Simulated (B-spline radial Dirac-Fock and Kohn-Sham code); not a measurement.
Binding energies of Pa⁸⁺ at several levels of theory

System: the Pa⁸⁺ ion, [Xe] 4f14 5d10 6s2 6p3.

The density-functional columns are spherical, spin-unpolarised Dirac-Kohn-Sham results without Breit or QED terms: −ε is minus the orbital energy of the initial state and ΔSCF the difference of two total energies. The reference in the last column comes from multi-electron Dirac-Fock with separately optimised hole states, Breit and Lamb-shift corrections added in first order. All numbers are from a radial atomic solver, in eV; a selection of levels is shown. For the 1s level of heavy atoms much of the gap between ΔSCF and the reference is the Breit and QED part, -708.1 eV here; for other levels the error of the functional can be larger.

```tsv
level	LDA −ε	LDA ΔSCF	Dirac-Fock
K	112651.0	113411.6	112708.7
L1	21040.5	21190.0	21229.3
L2	20310.9	20505.4	20428.1
L3	16689.7	16842.6	16845.7
M1	5369.3	5417.8	5487.6
M2	5032.2	5084.6	5126.3
M3	4200.5	4246.1	4296.0
M4	3654.8	3709.1	3725.7
M5	3484.9	3536.9	3558.6
N1	1434.5	1458.6	1506.3
N2	1282.4	1306.5	1343.5
N3	1066.4	1088.7	1126.4
N4	820.7	843.1	866.0
N5	780.8	802.7	825.9
N6	457.9	480.5	481.8
N7	447.6	469.9	471.9
O1	396.0	409.8	424.7
O3	285.8	298.2	308.8
O4	198.3	209.8	209.4
O5	190.5	201.8	201.7
P1	138.1	146.0	144.4
P2,3	110.7	117.7	115.9
```

Values without a named source are computed, but for edge energies of neutral atoms, which are taken from tables.
